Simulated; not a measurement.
```xyz
11

C    -1.1795   -1.8301   -0.6080
O    -0.6256   -0.7403    0.0710
Al    0.4933    0.4626   -0.2683
C     0.9586    1.8043    1.0382
F     1.1940    0.4685   -1.7664
H    -0.9664   -2.7571   -0.0658
H    -2.2670   -1.7197   -0.6701
H    -0.7878   -1.9323   -1.6265
H     2.0250    1.7628    1.2766
H     0.7594    2.8088    0.6551
H     0.3961    1.6725    1.9642
```

The species carries charge 0 and has multiplicity 1.

Question: List the PBE0/def2-TZVPP orbital energies in eV. (Estimate.)

Answer: the program gave: Occupied: -1527.74, -672.68, -522.24, -279.24, -277.70, -113.63, -73.75, -73.61, -73.52, -31.67, -27.75, -19.31, -18.82, -13.57, -12.48, -12.46, -12.38, -11.42, -11.39, -11.16, -11.06, -8.94, -8.40, -8.24. Lowest empty: -0.16, 0.20, 1.54, 2.03, 2.26, 3.03, 3.21, 3.61.
